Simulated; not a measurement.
C4+, 2 electrons, occupied as 1s1.75 2p0.25 (fractional occupations, a model configuration). Method: scalar-relativistic Kohn-Sham, BLYP, spin-unpolarised, spherical densities, point nucleus; computed with a radial shooting solver on a logarithmic mesh with Libxc functionals.

Radial electron density D(r) = 4 pi r^2 rho(r):

```
   r/bohr * D(r) (the largest magnitude, 5.37, reaches the edge; | marks zero)
  0.01125 | *
  0.01363 | *
  0.01665 |  *
  0.02018 |    *
  0.02465 |     *
  0.02986 |        *
  0.03648 |           *
   0.0442 |               *
  0.05398 |                     *
  0.06541 |                           *
  0.07989 |                                  *
   0.0968 |                                         *
   0.1182 |                                                *
   0.1433 |                                                    *
    0.175 |                                                      *
    0.212 |                                                    *
    0.259 |                                             *
   0.3138 |                                   *
   0.3832 |                        *
   0.4643 |               *
   0.5672 |        *
   0.6872 |    *
   0.8394 |  *
    1.017 | *
    1.242 | *
    1.505 |*
    1.838 |*
    2.228 *
    2.721 *
    3.297 *
```

D(r) has 1 maximum, at r = 0.172 bohr.

The run behind this took 0.03 s of wall time on one thread of Arm Neoverse V2. The host was shared, so the time is rough.
